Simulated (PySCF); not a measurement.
PySCF input for CH₇FOSi₂, SMILES OC[SiH2][SiH2]F, r2SCAN/def2-TZVP. Geometry: PBE0-D3(BJ)/def2-SVP. The structure was generated by enumeration, and PubChem lists no compound with its InChIKey, so it may never have been made. One conformer was computed; it need not be the lowest.

```python
import numpy as np
from pyscf import gto, scf, dft, lo
from pyscf.data import radii
from pyscf.prop.polarizability import rks as pol

mol = gto.M(
    atom='''
    O    -1.90907697    0.75881506    0.99416356
    C    -2.06553926   -0.14260563   -0.09168885
    Si   -0.44965321   -0.15048799   -1.10648229
    Si    1.14405256   -0.01669046    0.60860491
    F     2.62953033   -0.39466082    0.03814442
    H    -1.89158891    1.65637527    0.64449980
    H    -2.21330032   -1.14242881    0.34775015
    H    -2.97235822    0.06755231   -0.68957590
    H    -0.30240219   -1.35617217   -1.97949765
    H    -0.38609183    1.07687502   -1.96494439
    H     0.81593286   -0.98680484    1.69362919
    H     1.22829611    1.36216242    1.17194724
    ''',
    basis='def2-TZVP',
    charge=0,
    spin=0,
    max_memory=1600,
    verbose=4,
)
mf = dft.RKS(mol, xc='r2scan').density_fit(auxbasis='def2-universal-jkfit')
mf.grids.level = 4
mf.conv_tol = 1e-10
mf.max_cycle = 100
mf.kernel()
mf.analyze()

# [left out here: the lines that compute and print the populations, bond orders and multipoles]
```

Log of the run:

```
[...]
MO #148 energy= 2.71003507476875   occ= 0
MO #149 energy= 2.72862100953877   occ= 0
MO #150 energy= 2.76067772613778   occ= 0
MO #151 energy= 2.78613674590944   occ= 0
MO #152 energy= 2.81441598988034   occ= 0
MO #153 energy= 2.86350436253154   occ= 0
MO #154 energy= 2.91205954738258   occ= 0
MO #155 energy= 2.95002121236821   occ= 0
MO #156 energy= 3.03390516936784   occ= 0
MO #157 energy= 3.1470270137573    occ= 0
MO #158 energy= 3.19892463219021   occ= 0
MO #159 energy= 3.24114448595803   occ= 0
MO #160 energy= 3.32813866935072   occ= 0
MO #161 energy= 3.34425063943692   occ= 0
MO #162 energy= 3.3548263326209    occ= 0
MO #163 energy= 3.36175934988537   occ= 0
MO #164 energy= 3.40658112080144   occ= 0
MO #165 energy= 3.44661302948811   occ= 0
MO #166 energy= 3.59561368337771   occ= 0
MO #167 energy= 3.66217285607777   occ= 0
MO #168 energy= 3.68236524099564   occ= 0
MO #169 energy= 3.72882453257432   occ= 0
MO #170 energy= 3.97158953770473   occ= 0
MO #171 energy= 4.07035289022254   occ= 0
MO #172 energy= 4.27337912641422   occ= 0
MO #173 energy= 4.34597265241555   occ= 0
MO #174 energy= 4.62223173340762   occ= 0
MO #175 energy= 5.297826931937     occ= 0
MO #176 energy= 5.38662549686165   occ= 0
MO #177 energy= 5.52466511270649   occ= 0
MO #178 energy= 5.76044485118773   occ= 0
MO #179 energy= 5.79947642772921   occ= 0
MO #180 energy= 5.97306808857211   occ= 0
MO #181 energy= 6.14492996361463   occ= 0
MO #182 energy= 6.20544479251738   occ= 0
MO #183 energy= 6.22809504907765   occ= 0
MO #184 energy= 6.28859884540385   occ= 0
MO #185 energy= 6.32649137002882   occ= 0
MO #186 energy= 6.37592893507096   occ= 0
MO #187 energy= 6.45054165919671   occ= 0
MO #188 energy= 6.54503397519718   occ= 0
MO #189 energy= 6.73746106463962   occ= 0
MO #190 energy= 6.80621118050086   occ= 0
MO #191 energy= 6.97897360473449   occ= 0
MO #192 energy= 6.98067523579883   occ= 0
MO #193 energy= 6.99221346000437   occ= 0
MO #194 energy= 6.99260185428373   occ= 0
MO #195 energy= 7.02443179857718   occ= 0
MO #196 energy= 7.03618659337646   occ= 0
MO #197 energy= 7.04611652748161   occ= 0
MO #198 energy= 7.2455219204492    occ= 0
MO #199 energy= 7.26202322977263   occ= 0
MO #200 energy= 8.39214242805073   occ= 0
MO #201 energy= 8.39243862150514   occ= 0
MO #202 energy= 8.64684023785499   occ= 0
MO #203 energy= 8.65413986406202   occ= 0
MO #204 energy= 8.81147335385394   occ= 0
MO #205 energy= 10.8613607362973   occ= 0
MO #206 energy= 11.0013177569724   occ= 0
MO #207 energy= 22.273459323627    occ= 0
MO #208 energy= 43.7607300996555   occ= 0
MO #209 energy= 56.9775450538195   occ= 0
 ** Mulliken pop on meta-lowdin orthogonal AOs  **
 ** Mulliken pop  **
pop of  0 O 1s            1.99995
pop of  0 O 2s            1.64746
pop of  0 O 3s            0.00474
pop of  0 O 4s            0.00058
pop of  0 O 5s            0.00004
pop of  0 O 2px           1.92260
pop of  0 O 2py           1.32474
pop of  0 O 2pz           1.59432
pop of  0 O 3px           0.00749
pop of  0 O 3py           0.00605
pop of  0 O 3pz           0.00296
pop of  0 O 4px           0.00036
pop of  0 O 4py           0.00029
pop of  0 O 4pz           0.00027
pop of  0 O 3dxy          0.00031
pop of  0 O 3dyz          0.00387
pop of  0 O 3dz^2         0.00248
pop of  0 O 3dxz          0.00190
pop of  0 O 3dx2-y2       0.00215
pop of  0 O 4dxy          0.00003
pop of  0 O 4dyz          0.00015
pop of  0 O 4dz^2         0.00016
pop of  0 O 4dxz          0.00010
pop of  0 O 4dx2-y2       0.00016
pop of  0 O 4f-3          0.00028
pop of  0 O 4f-2          0.00001
pop of  0 O 4f-1          0.00010
pop of  0 O 4f+0          0.00003
pop of  0 O 4f+1          0.00002
pop of  0 O 4f+2          0.00032
pop of  0 O 4f+3          0.00013
pop of  1 C 1s            1.99991
pop of  1 C 2s            1.05705
pop of  1 C 3s            0.00256
pop of  1 C 4s            0.00191
pop of  1 C 5s            0.00017
pop of  1 C 2px           1.17129
pop of  1 C 2py           0.99636
pop of  1 C 2pz           0.96151
pop of  1 C 3px           0.00223
pop of  1 C 3py           0.00254
pop of  1 C 3pz           0.00431
pop of  1 C 4px           0.00059
pop of  1 C 4py           0.00056
pop of  1 C 4pz           0.00107
pop of  1 C 3dxy          0.00254
pop of  1 C 3dyz          0.00150
pop of  1 C 3dz^2         0.00178
pop of  1 C 3dxz          0.00302
pop of  1 C 3dx2-y2       0.00169
pop of  1 C 4dxy          0.00041
pop of  1 C 4dyz          0.00027
pop of  1 C 4dz^2         0.00039
pop of  1 C 4dxz          0.00020
pop of  1 C 4dx2-y2       0.00022
pop of  1 C 4f-3          0.00016
pop of  1 C 4f-2          0.00015
pop of  1 C 4f-1          0.00021
pop of  1 C 4f+0          0.00007
pop of  1 C 4f+1          0.00001
pop of  1 C 4f+2          0.00151
pop of  1 C 4f+3          0.00006
pop of  2 Si 1s           1.99998
pop of  2 Si 2s           1.99976
pop of  2 Si 3s           1.10947
pop of  2 Si 4s           0.00217
pop of  2 Si 5s           0.00019
pop of  2 Si 2px          1.99989
pop of  2 Si 2py          1.99988
pop of  2 Si 2pz          1.99989
pop of  2 Si 3px          0.78490
pop of  2 Si 3py          0.86468
pop of  2 Si 3pz          0.85894
pop of  2 Si 4px          0.00739
pop of  2 Si 4py          0.00631
pop of  2 Si 4pz          0.00752
pop of  2 Si 5px          0.00051
pop of  2 Si 5py          0.00033
pop of  2 Si 5pz          0.00043
pop of  2 Si 6px          0.00003
pop of  2 Si 6py          0.00003
pop of  2 Si 6pz          0.00003
pop of  2 Si 3dxy         0.00108
pop of  2 Si 3dyz         0.00703
pop of  2 Si 3dz^2        0.00214
pop of  2 Si 3dxz         0.00919
pop of  2 Si 3dx2-y2      0.00759
pop of  2 Si 4dxy         0.00053
pop of  2 Si 4dyz         0.00322
pop of  2 Si 4dz^2        0.00061
pop of  2 Si 4dxz         0.00102
pop of  2 Si 4dx2-y2      0.00163
pop of  2 Si 4f-3         0.00020
pop of  2 Si 4f-2         0.00015
pop of  2 Si 4f-1         0.00029
pop of  2 Si 4f+0         0.00025
pop of  2 Si 4f+1         0.00040
pop of  2 Si 4f+2         0.00203
pop of  2 Si 4f+3         0.00013
pop of  3 Si 1s           1.99998
pop of  3 Si 2s           1.99976
pop of  3 Si 3s           1.06188
pop of  3 Si 4s           0.00522
pop of  3 Si 5s           0.00026
pop of  3 Si 2px          1.99990
pop of  3 Si 2py          1.99990
pop of  3 Si 2pz          1.99990
pop of  3 Si 3px          0.47918
pop of  3 Si 3py          0.82911
pop of  3 Si 3pz          0.81640
pop of  3 Si 4px          0.01144
pop of  3 Si 4py          0.01077
pop of  3 Si 4pz          0.01140
pop of  3 Si 5px          0.00143
pop of  3 Si 5py          0.00034
pop of  3 Si 5pz          0.00035
pop of  3 Si 6px          0.00008
pop of  3 Si 6py          0.00004
pop of  3 Si 6pz          0.00003
pop of  3 Si 3dxy         0.01000
pop of  3 Si 3dyz         0.00687
pop of  3 Si 3dz^2        0.00492
pop of  3 Si 3dxz         0.01631
pop of  3 Si 3dx2-y2      0.00994
pop of  3 Si 4dxy         0.00140
pop of  3 Si 4dyz         0.00244
pop of  3 Si 4dz^2        0.00147
pop of  3 Si 4dxz         0.00201
pop of  3 Si 4dx2-y2      0.00353
pop of  3 Si 4f-3         0.00051
pop of  3 Si 4f-2         0.00039
pop of  3 Si 4f-1         0.00020
pop of  3 Si 4f+0         0.00021
pop of  3 Si 4f+1         0.00088
pop of  3 Si 4f+2         0.00148
pop of  3 Si 4f+3         0.00033
pop of  4 F 1s            1.99996
pop of  4 F 2s            1.85137
pop of  4 F 3s            0.00146
pop of  4 F 4s            0.00045
pop of  4 F 5s            0.00004
pop of  4 F 2px           1.80072
pop of  4 F 2py           1.92410
pop of  4 F 2pz           1.91516
pop of  4 F 3px           0.00086
pop of  4 F 3py           0.00268
pop of  4 F 3pz           0.00287
pop of  4 F 4px           0.00107
pop of  4 F 4py           0.00033
pop of  4 F 4pz           0.00042
pop of  4 F 3dxy          0.00179
pop of  4 F 3dyz          0.00033
pop of  4 F 3dz^2         0.00098
pop of  4 F 3dxz          0.00218
pop of  4 F 3dx2-y2       0.00237
pop of  4 F 4dxy          0.00031
pop of  4 F 4dyz          0.00005
pop of  4 F 4dz^2         0.00018
pop of  4 F 4dxz          0.00037
pop of  4 F 4dx2-y2       0.00043
pop of  4 F 4f-3          0.00005
pop of  4 F 4f-2          0.00003
pop of  4 F 4f-1          0.00000
pop of  4 F 4f+0          0.00003
pop of  4 F 4f+1          0.00004
pop of  4 F 4f+2          0.00005
pop of  4 F 4f+3          0.00006
pop of  5 H 1s            0.64069
pop of  5 H 2s            0.00741
pop of  5 H 3s            0.00587
pop of  5 H 2px           0.00224
pop of  5 H 2py           0.00072
pop of  5 H 2pz           0.00105
pop of  6 H 1s            0.86073
pop of  6 H 2s            0.00484
pop of  6 H 3s            0.00251
pop of  6 H 2px           0.00024
pop of  6 H 2py           0.00058
pop of  6 H 2pz           0.00022
pop of  7 H 1s            0.88373
pop of  7 H 2s            0.00437
pop of  7 H 3s            0.00241
pop of  7 H 2px           0.00060
pop of  7 H 2py           0.00027
pop of  7 H 2pz           0.00032
pop of  8 H 1s            1.06702
pop of  8 H 2s            0.00355
pop of  8 H 3s            0.00052
pop of  8 H 2px           0.00006
pop of  8 H 2py           0.00214
pop of  8 H 2pz           0.00109
pop of  9 H 1s            1.07838
pop of  9 H 2s            0.00297
pop of  9 H 3s            0.00047
pop of  9 H 2px           0.00005
pop of  9 H 2py           0.00209
pop of  9 H 2pz           0.00108
pop of  10 H 1s           1.09065
pop of  10 H 2s           0.00376
pop of  10 H 3s           0.00083
pop of  10 H 2px          0.00029
pop of  10 H 2py          0.00191
pop of  10 H 2pz          0.00217
pop of  11 H 1s           1.09205
pop of  11 H 2s           0.00370
pop of  11 H 3s           0.00083
pop of  11 H 2px          0.00029
pop of  11 H 2py          0.00347
pop of  11 H 2pz          0.00059
 [note: PySCF takes these on meta-Lowdin orbitals]
 ** Mulliken atomic charges  **
charge of    0O =     -0.52405
charge of    1C =     -0.21627
charge of    2Si =      0.32013
charge of    3Si =      0.70971
charge of    4F =     -0.51074
charge of    5H =      0.34202
charge of    6H =      0.13087
charge of    7H =      0.10829
charge of    8H =     -0.07438
charge of    9H =     -0.08504
charge of   10H =     -0.09961
charge of   11H =     -0.10093
Dipole moment(X, Y, Z, Debye): -2.19484,  0.75219, -0.80754
Mulliken charges [-0.4488 -0.1423  0.0895  0.4576 -0.3504  0.3179  0.1192  0.1071 -0.0251
 -0.0273 -0.0441 -0.0532] spin [0. 0. 0. 0. 0. 0. 0. 0. 0. 0. 0. 0.]
lowdin charges [-0.0273 -0.4895  0.1685  0.1088 -0.041   0.1749  0.1333  0.1152 -0.0278
 -0.0301 -0.0405 -0.0445] spin [0. 0. 0. 0. 0. 0. 0. 0. 0. 0. 0. 0.]
meta_lowdin charges [-0.5241 -0.2163  0.3201  0.7097 -0.5107  0.342   0.1309  0.1083 -0.0744
 -0.085  -0.0996 -0.1009] spin [0. 0. 0. 0. 0. 0. 0. 0. 0. 0. 0. 0.]
IAO charges [-0.5467 -0.3184  0.4125  0.8197 -0.5458  0.3621  0.161   0.1367 -0.1011
 -0.1112 -0.1338 -0.1351] spin [0. 0. 0. 0. 0. 0. 0. 0. 0. 0. 0. 0.]
bond order O1-C2: Mayer 0.932, Wiberg (Lowdin) 1.575
bond order O1-Si3: Mayer 0.056, Wiberg (Lowdin) 0.165
bond order C2-Si3: Mayer 0.970, Wiberg (Lowdin) 1.164
bond order C2-Si4: Mayer 0.011, Wiberg (Lowdin) 0.108
bond order Si3-Si4: Mayer 0.947, Wiberg (Lowdin) 1.092
bond order Si4-F5: Mayer 1.038, Wiberg (Lowdin) 1.687
bond order O1-H6: Mayer 0.893, Wiberg (Lowdin) 1.022
bond order C2-H7: Mayer 0.947, Wiberg (Lowdin) 0.879
bond order C2-H8: Mayer 0.939, Wiberg (Lowdin) 0.894
bond order Si3-H9: Mayer 0.932, Wiberg (Lowdin) 0.926
bond order Si3-H10: Mayer 0.935, Wiberg (Lowdin) 0.921
bond order Si4-H11: Mayer 0.918, Wiberg (Lowdin) 0.940
bond order Si4-H12: Mayer 0.917, Wiberg (Lowdin) 0.942
dipole / D [-2.1948  0.7522 -0.8075] traceless quadrupole (Buckingham) / D A [[-3.9506 -0.1695  4.6589]
 [-0.1695  6.5539 -0.6215]
 [ 4.6589 -0.6215 -2.6033]]
ESP charges [-0.5664 -0.016   0.0774  0.4294 -0.2649  0.411   0.1145  0.0652 -0.042
 -0.0535 -0.0652 -0.0893]
Isotropic polarizability 71.6862397192
Polarizability anisotropy 9.40092908144
 [note: both in bohr^3. PySCF takes this anisotropy from the diagonal elements alone, in the input frame; the off-diagonal ones (xy 0.13, xz 4.49, yz 2.11) are left out, so the rotationally invariant anisotropy is larger]
```

The calculation finished and met its thresholds.

Cost: around 4 core-minutes (rough).
